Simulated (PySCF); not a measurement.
**Exercise with solution: oscillator strength and radiative lifetime**

In(F)2(Cl)(SH2) (ClF2H2InS), SMILES S.[F][In]([F])[Cl] (of its parts, which are bonded in the computed structure), neutral, multiplicity 1.

Geometry: PBE0-D3(BJ)/def2-SVP. The structure was generated by enumeration; whether it is a known compound was not checked. The def2 effective core potentials stand for the cores of In; spin–orbit coupling is left out.

TDA-M06-2X/def2-SVPD run with PySCF puts the first singlet state with f over 0.02 at 5.94 eV (vertical), with the transition dipole (0.000, 0.000, -0.417) in atomic units.

Find the oscillator strength, the wavelength and the radiative lifetime that this transition would have in vacuum if emission retraced absorption.


|μ|² = 0.1739 au, so |μ| = 1.06 D. ΔE = 5.94/27.211 = 0.2183 hartree. f = (2/3) ΔE |μ|² = 0.025 (the program prints 0.025).
λ = 1239.84/5.94 = 209 nm; ν = 47909 cm⁻¹.
Einstein's coefficient A = 0.6670 ν² f s⁻¹ (ν in cm⁻¹) = 3.9e7 s⁻¹, so τ = 1/A = 26 ns. This state is S1. The figure is the radiative limit of this one transition; relaxation, internal conversion, crossing to triplets and a medium change what is measured.
